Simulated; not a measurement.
Input (r2SCAN0/def2-TZVPD):

Input:
```yaml
crystal:
  periodic: [false, false, false]
  atoms:
    - {symbol: F, position_ang: [-1.06766455, 0.17829164, 0.08160524]}
    - {symbol: B, position_ang: [0.01285037, -0.42597947, -0.36382718]}
    - {symbol: O, position_ang: [1.19309114, 0.06565907, 0.13558608]}
basis:
  gaussian:
    orbitals: def2-TZVPD
hamiltonian:
  xc: {name: r2SCAN0}
magnetization: {spin_polarized: true, initial_magnetization: 2}
output: {forces: true}
```

End of the output:

```
WARN dft: RAYON_NUM_THREADS=1 ignored (pool sized by the plan → 1); use --threads N
Functional definition: r2SCAN0
integrals: 0.03 GiB planned
546 factors; their error is unknown
mean field: 0.40 GiB planned
mean field evaluation 1: about -5435.6582 eV, gradient 2.2e1 eV
mean field evaluation 2: about -5435.1788 eV, gradient 2.6e1 eV
mean field evaluation 4: about -5437.4944 eV, gradient 1.4e0 eV
mean field evaluation 8: about -5437.5242 eV, gradient 1.4e-1 eV
mean field evaluation 16: about -5437.5244 eV, gradient 1.1e-4 eV
mean field -5437.52439230 eV, -199.8253357305 hartree, gradient 1.9e-5 eV, S^2 2.005469; 1 other end points of the search recorded, 0 dependent functions left out
the calculation of the forces begins
reference -5437.52440923 eV, -199.8253363529 hartree; 12, 10 occupied and 105, 107 virtual orbitals, 546 factors
Total energy: -5437.52440923 eV, -199.8253363529 hartree
Atom 0 at    -1.067665     0.178292     0.081605 Å, force     0.388480    -0.211786    -0.155466 eV/Å
Atom 1 at     0.012850    -0.425979    -0.363827 Å, force    -0.240402     0.268460     0.213836 eV/Å
Atom 2 at     1.193091     0.065659     0.135586 Å, force    -0.148078    -0.056674    -0.058370 eV/Å
Dipole moment:    -0.004335    -0.093607    -0.080425 e Å
```
